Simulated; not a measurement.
The numbers below are computed, except where a source is named.
Fractional charge and spin in the 7s shell of moscovium: the spin-up occupation runs from 0 to 1 and the spin-down occupation from 0 to 1; the fullest corner is Mc, [Rn] 5f14 6d10 7p(up 1.5, down 1.5) 7s(up 1, down 1). Code: a radial shooting solver on a logarithmic mesh with Libxc functionals. Model: scalar-relativistic Kohn-Sham, PBE, spin-polarised, spherical densities, point nucleus. Energy (eV) above the fullest corner. The planes named below are the two flat planes that join the four corners, with an edge along up + down = one added electron.

\begin{tabular}{lrrrrr}
down \ up & 0 & 0.25 & 0.5 & 0.75 & 1 \\ \hline
0 & 55.963 & 46.838 & 38.322 & 30.405 & 23.074 \\
0.25 & 46.838 & 38.368 & 30.494 & 23.206 & 16.490 \\
0.5 & 38.322 & 30.494 & 23.249 & 16.577 & 10.462 \\
0.75 & 30.405 & 23.206 & 16.577 & 10.504 & 4.971 \\
1 & 23.074 & 16.490 & 10.462 & 4.971 & 0.000 \\
\end{tabular}

Corners above the fullest one (they belong to Mc+ and the next ion): (up 1, down 0) 23.074 eV, (up 0, down 1) 23.074 eV, (up 0, down 0) 55.963 eV. With half an added electron in each spin the energy lies 0.176 eV from the planes, and with half an added electron in spin up alone -1.196 eV. The planes are only a guide here: the flat-plane condition holds for ground states with one frontier orbital, while this shell lies below other occupied shells, so the corners above the fullest one are inner-hole states and not the ground states of those ions.

Timing: 15 timed runs behind this took 0.41 to 0.43 s of wall time each (median 0.42 s), on one thread (processor not recorded).
